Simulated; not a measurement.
One composition, many first guesses: [B7]+. Multiplicity 1 throughout.

A. centred hexagon
B. linear chain
C. zigzag chain

Which start leads to the lowest structure found with PBE0-D3(BJ)/def2-TZVP, restricted as run?

A (final structure: network as at the start; three-dimensional, 12 bonds (6 B with 3 neighbours, 1 B with 6 neighbours); C6v).

```csv
,first stationary point,final structure,point group,ΔE (kcal/mol)
A,first-order saddle (D6h; mode on B; against the end: B–B 1.64 against 1.58 Å; sorted bond angles differing by up to 50°),"network as at the start; three-dimensional, 12 bonds (6 B with 3 neighbours, 1 B with 6 neighbours)",C6v,0.0
B,minimum,network as at the start; a bent chain B–B–B–B–B–B–B,C1,206.1
C,minimum,network as at the start; a bent chain B–B–B–B–B–B–B,C1,206.1
```

A symmetric start tends to keep its symmetry and may stop on a saddle point; such points were followed down their imaginary modes. ΔE is the electronic energy of the final structure above the lowest one found. Bonds are judged by distance (1.2 times the sum of covalent radii, 1.32 for bridging hydrogen, 1.5 where pieces are held stiffly; atoms across a flat four-ring of two O, N, S or halogen bridges, and doubly bridged s-block atoms, are not joined). These are local relaxations, not a global search.
The multiplicity was held at 1; other spin states were not compared, and one may lie lower.
B: The run left the line of its start without a push: numerical noise or an electronic solution of lower symmetry bent it.
C: The run left the plane of its flat start without a push: numerical noise or an electronic solution of lower symmetry broke it.
